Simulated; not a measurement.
The numbers below are computed, except where a source is named.
Task: Neutral copernicium, [Rn] 5f14 6d10 7s2. Level of theory: non-relativistic Kohn-Sham, exchange-only B88, spin-polarised, spherical densities, point nucleus (a radial shooting solver on a logarithmic mesh with Libxc functionals). Every spin shell is full or empty, so the densities are truly spherical. Functionals are evaluated on that one density, not self-consistently. Rank these exchange functionals by their error against the exact value of the orbitals, and give that value: LDA, PBE, PBEsol, revPBE, RPBE, OPTX, AM05, APBE, revTPSS, r2SCAN, MS2, TASK, MVS.

Result: Exact: -595.205 hartree. From best to worst, with 100 (|E| - |E exact|)/|E exact| (equal figures are ties): MVS 0.00, APBE +0.15, RPBE -0.26, r2SCAN -0.27, revPBE -0.29, PBE -0.35, MS2 -0.71, revTPSS -0.90, PBEsol -1.59, TASK -1.62, OPTX +2.25, AM05 -3.14, LDA -3.28.

Cost: the calculation behind this needed 0.41 s of wall time on one thread (processor not recorded).
